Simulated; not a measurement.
**Molecular dynamics of Si$_{20}$H$_{8}$Cl$_{3}$**

input.yaml

```yaml
crystal:
  lattice:
    - [7.67918, 0.0, 0.0]
    - [0.0, 7.67918, 0.0]
    - [0.0, 0.0, 20.219735]
  atoms:
    - { symbol: H, position: [0.409392, 0.0, 0.0494566] }
    - { symbol: H, position: [0.090608, 0.0, 0.0494566] }
    - { symbol: H, position: [0.909392, 0.0, 0.0494566] }
    - { symbol: H, position: [0.590608, 0.0, 0.0494566] }
    - { symbol: H, position: [0.409392, 0.5, 0.0494566] }
    - { symbol: H, position: [0.090608, 0.5, 0.0494566] }
    - { symbol: H, position: [0.909392, 0.5, 0.0494566] }
    - { symbol: H, position: [0.590608, 0.5, 0.0494566] }
    - { symbol: Si, position: [0.25, 0.0, 0.0922613] }
    - { symbol: Si, position: [0.75, 0.0, 0.0922613] }
    - { symbol: Si, position: [0.25, 0.5, 0.0922613] }
    - { symbol: Si, position: [0.75, 0.5, 0.0922613] }
    - { symbol: Si, position: [0.25, 0.24990822, 0.15527757] }
    - { symbol: Si, position: [0.75, 0.24969532, 0.15486064] }
    - { symbol: Si, position: [0.25, 0.75028772, 0.16003863] }
    - { symbol: Si, position: [0.75, 0.75000331, 0.15913256] }
    - { symbol: Si, position: [-4.829e-05, 0.25075717, 0.21666924] }
    - { symbol: Si, position: [0.50004829, 0.25075717, 0.21666924] }
    - { symbol: Si, position: [-0.0016042, 0.74835255, 0.22607445] }
    - { symbol: Si, position: [0.5016042, 0.74835255, 0.22607445] }
    - { symbol: Si, position: [-0.00508838, 0.00582688, 0.28643659] }
    - { symbol: Si, position: [0.50508838, 0.00582688, 0.28643659] }
    - { symbol: Si, position: [-0.00277232, 0.49171647, 0.28698001] }
    - { symbol: Si, position: [0.50277232, 0.49171647, 0.28698001] }
    - { symbol: Si, position: [0.25, 0.10710504, 0.32591871] }
    - { symbol: Si, position: [0.75, 0.09420967, 0.34548383] }
    - { symbol: Si, position: [0.25, 0.41137995, 0.34118545] }
    - { symbol: Si, position: [0.75, 0.41073581, 0.34486038] }
    - { symbol: Cl, position: [0.75, 0.004089, 0.44218227] }
    - { symbol: Cl, position: [0.25, 0.47299981, 0.4414186] }
    - { symbol: Cl, position: [0.75, 0.50210854, 0.44124594] }
basis:
  ecutwfc: 420.0
kpoints:
  mp_grid: { grid: [1, 1, 1] }
hamiltonian:
  xc: pbe
  dispersion: d3bj
  pseudopotentials: { kind: paw, paw: { folder: soft_1 } }
scf:
  occupations: { method: fermi_dirac, width: 0.02 }
  lower_state_search: "off"
md:
  timestep: 0.75
  n_steps: 80
  ensemble: nvt_langevin
  temperature: 700.0
  initial_velocities: maxwell_boltzmann
  seed: 197961
  friction: 0.02
  constraints: [{ sites: [0, 1, 2, 3, 4, 5, 6, 7, 8, 9, 10, 11] }]
```

Launched with:

```bash
$ dft run input.yaml --threads 1 --pin off --max-ram 3072MiB --backend cpu --events-out ev --progress --plain --runs-dir out
```

It starts from a relaxed structure.

Output, in part (step lines):

```
md step     0: t =     0.00 fs  T =   700.0 K  F+E_penalty+E_count = -16080.30325176 eV  E_kin = 1.719158 eV  (32 SCF iters)
md step     1: t =     0.75 fs  T =   666.8 K  F+E_penalty+E_count = -16080.29925243 eV  E_kin = 1.637573 eV  (16 SCF iters)
md step     2: t =     1.50 fs  T =   582.2 K  F+E_penalty+E_count = -16080.28760042 eV  E_kin = 1.429755 eV  (15 SCF iters)
md step     3: t =     2.25 fs  T =   550.4 K  F+E_penalty+E_count = -16080.26947064 eV  E_kin = 1.351810 eV  (15 SCF iters)
md step     4: t =     3.00 fs  T =   539.8 K  F+E_penalty+E_count = -16080.24476827 eV  E_kin = 1.325720 eV  (15 SCF iters)
md step     5: t =     3.75 fs  T =   507.2 K  F+E_penalty+E_count = -16080.21338300 eV  E_kin = 1.245549 eV  (7 SCF iters)
md step     6: t =     4.50 fs  T =   555.8 K  F+E_penalty+E_count = -16080.17506343 eV  E_kin = 1.364949 eV  (7 SCF iters)
md step     7: t =     5.25 fs  T =   554.1 K  F+E_penalty+E_count = -16080.13074166 eV  E_kin = 1.360766 eV  (10 SCF iters)
[... lines left out ...]
md step    77: t =    57.75 fs  T =   669.1 K  F+E_penalty+E_count = -16078.95677777 eV  E_kin = 1.643365 eV  (8 SCF iters)
md step    78: t =    58.50 fs  T =   687.3 K  F+E_penalty+E_count = -16078.94915580 eV  E_kin = 1.687954 eV  (10 SCF iters)
```

The steps, from the saved trajectory:

```json
{"time (fs)": "0", "T (K)": "700", "potential energy less start (eV)": "0.000"}
{"time (fs)": "1.5", "T (K)": "582", "potential energy less start (eV)": "0.016"}
{"time (fs)": "3", "T (K)": "540", "potential energy less start (eV)": "0.058"}
{"time (fs)": "4.5", "T (K)": "556", "potential energy less start (eV)": "0.128"}
{"time (fs)": "6", "T (K)": "549", "potential energy less start (eV)": "0.222"}
{"time (fs)": "7.5", "T (K)": "597", "potential energy less start (eV)": "0.330"}
{"time (fs)": "9", "T (K)": "569", "potential energy less start (eV)": "0.449"}
{"time (fs)": "10.5", "T (K)": "490", "potential energy less start (eV)": "0.573"}
{"time (fs)": "12", "T (K)": "453", "potential energy less start (eV)": "0.701"}
{"time (fs)": "13.5", "T (K)": "441", "potential energy less start (eV)": "0.827"}
{"time (fs)": "15", "T (K)": "451", "potential energy less start (eV)": "0.931"}
{"time (fs)": "16.5", "T (K)": "445", "potential energy less start (eV)": "0.998"}
{"time (fs)": "18", "T (K)": "480", "potential energy less start (eV)": "1.042"}
{"time (fs)": "19.5", "T (K)": "526", "potential energy less start (eV)": "1.075"}
{"time (fs)": "21", "T (K)": "547", "potential energy less start (eV)": "1.100"}
{"time (fs)": "22.5", "T (K)": "506", "potential energy less start (eV)": "1.116"}
{"time (fs)": "24", "T (K)": "556", "potential energy less start (eV)": "1.131"}
{"time (fs)": "25.5", "T (K)": "595", "potential energy less start (eV)": "1.137"}
{"time (fs)": "27", "T (K)": "536", "potential energy less start (eV)": "1.146"}
{"time (fs)": "28.5", "T (K)": "534", "potential energy less start (eV)": "1.161"}
{"time (fs)": "30", "T (K)": "429", "potential energy less start (eV)": "1.176"}
{"time (fs)": "31.5", "T (K)": "487", "potential energy less start (eV)": "1.181"}
{"time (fs)": "33", "T (K)": "442", "potential energy less start (eV)": "1.176"}
{"time (fs)": "34.5", "T (K)": "453", "potential energy less start (eV)": "1.172"}
{"time (fs)": "36", "T (K)": "539", "potential energy less start (eV)": "1.164"}
{"time (fs)": "37.5", "T (K)": "591", "potential energy less start (eV)": "1.153"}
{"time (fs)": "39", "T (K)": "598", "potential energy less start (eV)": "1.145"}
{"time (fs)": "40.5", "T (K)": "616", "potential energy less start (eV)": "1.133"}
{"time (fs)": "42", "T (K)": "602", "potential energy less start (eV)": "1.120"}
{"time (fs)": "43.5", "T (K)": "622", "potential energy less start (eV)": "1.118"}
{"time (fs)": "45", "T (K)": "658", "potential energy less start (eV)": "1.126"}
{"time (fs)": "46.5", "T (K)": "650", "potential energy less start (eV)": "1.142"}
{"time (fs)": "48", "T (K)": "752", "potential energy less start (eV)": "1.168"}
{"time (fs)": "49.5", "T (K)": "731", "potential energy less start (eV)": "1.206"}
{"time (fs)": "51", "T (K)": "705", "potential energy less start (eV)": "1.240"}
{"time (fs)": "52.5", "T (K)": "722", "potential energy less start (eV)": "1.262"}
{"time (fs)": "54", "T (K)": "757", "potential energy less start (eV)": "1.282"}
{"time (fs)": "55.5", "T (K)": "753", "potential energy less start (eV)": "1.307"}
{"time (fs)": "57", "T (K)": "689", "potential energy less start (eV)": "1.335"}
{"time (fs)": "58.5", "T (K)": "687", "potential energy less start (eV)": "1.354"}
{"time (fs)": "60", "T (K)": "802", "potential energy less start (eV)": "1.383"}
```

The run went to its last step. A run of 0.06 ps of so small a system gives no equilibrium averages. Limits of this set-up: coarse k mesh, thin slab, slab without dipole correction, odd electron count without spin.

Mean squared displacements from the first frame to the last: H 0.00 Å², Si 0.04 Å², Cl 0.03 Å².

Last frame:

```xyz
31
Lattice="7.6792 0.0000 0.0000 0.0000 7.6792 0.0000 0.0000 0.0000 20.2197" Properties=species:S:1:pos:R:3
H 3.144 0.000 1.000
H 0.696 0.000 1.000
H 6.983 0.000 1.000
H 4.535 0.000 1.000
H 3.144 3.840 1.000
H 0.696 3.840 1.000
H 6.983 3.840 1.000
H 4.535 3.840 1.000
Si 1.920 0.000 1.865
Si 5.759 0.000 1.865
Si 1.920 3.840 1.865
Si 5.759 3.840 1.865
Si 1.953 1.870 3.081
Si 5.957 1.819 3.146
Si 1.829 5.945 3.278
Si 5.572 5.736 3.126
Si 0.174 2.058 4.440
Si 4.034 2.035 4.296
Si -0.228 5.885 4.396
Si 3.741 5.877 4.678
Si 0.222 0.115 5.776
Si 4.179 0.106 5.763
Si -0.031 3.934 5.794
Si 3.851 3.759 5.846
Si 2.144 0.688 6.577
Si 6.087 0.788 6.998
Si 1.856 3.197 6.824
Si 5.809 3.279 6.970
Cl 5.856 0.145 8.947
Cl 2.078 3.462 8.894
Cl 5.738 4.004 8.984
```

Run time: 12 min on 1 thread of Intel(R) Xeon(R) Platinum 8259CL CPU @ 2.50GHz (Skylake/Cascade Lake), with other jobs on the host, peak memory 0.89 GiB.
